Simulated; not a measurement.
`CO[Si](C)(N)F` + `CBC` → `CB(C)C` + `CO[SiH](N)F`  (formal exchange of groups at a C–Si bond)

Calculated with an electronic-structure code (gas phase, PBE0-D4/def2-TZVP geometries, no zero-point term in ΔE). CBS: MP2 limit from def2 TZ/QZ plus the TZ coupled-cluster correction, frozen cores. DFT in def2-TZVPP. B3LYP here is the variant with VWN-RPA as its local correlation; programs differ in this. One conformer a species, not always the lowest.

| species | B3LYP energy (Eh) |
| --- | --- |
| `CO[Si](C)(N)F` | -600.67725 |
| `CBC` | -105.32612 |
| `CB(C)C` | -144.67368 |
| `CO[SiH](N)F` | -561.32887 |

(1) Work out ΔE.

Largest T1 diagnostic among the species: 0.011.

## Answers

(1) ΔE = (-144.67368) + (-561.32887) − (-600.67725) − (-105.32612) = 0.00082 Eh = +0.5 kcal/mol. CCSD(T)/CBS gives +0.7 kcal/mol.

Wall times of runs on species here: PBE0-D4/def2-TZVP vibrational analysis (3 runs), 69 to 88 s each. They ran on 2 to 4 threads of Intel Xeon 6975P-C (where recorded). Some shared hosts; development build.
